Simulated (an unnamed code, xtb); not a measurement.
One start, two levels: C4H5Si (intended: SMILES [C]1=CC=C[SiH2]1), every atom displaced at random, sigma 0.20 A.

```xyz
10

C      1.1458     0.0916    -1.1002
C      1.2073    -1.1397    -0.4026
C     -0.0744    -0.9893     0.5035
C     -0.7175     0.2184     0.6650
Si    -0.5502     1.4495    -0.4739
H      1.4389    -2.0575    -0.4732
H     -0.2340    -1.4845     1.3886
H     -1.4554    -0.1143     1.5019
H     -1.0527     1.5223    -1.5877
H      0.2922     2.5036    -0.0215
```
Charge 0, spin multiplicity 2.

With GFN2-xTB as run in xtb 6.7.1 the first stationary point (minimum) lies 427.2 kJ/mol below the start; the intended bonds are there; point group Cs.

**Question.** What does PBE0/def2-TZVP, unrestricted in the unnamed code give from the same start?

**Answer.** The same connectivity: the first stationary point (minimum) lies 450.1 kJ/mol below the start; the intended bonds are there; point group Cs.
Distances (Å): C1–C2 1.325, C1–Si5 1.860, C2–C3 1.490, C2–H6 1.087, C3–C4 1.344, C3–H7 1.088, C4–Si5 1.871, C4–H8 1.083, Si5–H9 1.485, Si5–H10 1.485; angles (°): C2–C1–Si5 110.7, C1–C2–C3 113.7, C1–C2–H6 125.9, C3–C2–H6 120.4, C2–C3–C4 117.7, C2–C3–H7 118.9, C4–C3–H7 123.4, C3–C4–Si5 107.5, C3–C4–H8 122.1, Si5–C4–H8 130.4, C1–Si5–C4 90.4, C1–Si5–H9 113.4, C1–Si5–H10 113.4, C4–Si5–H9 114.6 (the first ones only). GFN2-xTB: This xTB method has no spin polarisation; the multiplicity only sets the occupations.
PBE0: <S²> = 0.78. Bonds are judged by distance (1.2 times the sum of covalent radii, 1.32 for bridging hydrogen, 1.5 where pieces are held stiffly; atoms across a flat four-ring of two O, N, S or halogen bridges, and doubly bridged s-block atoms, are not joined).
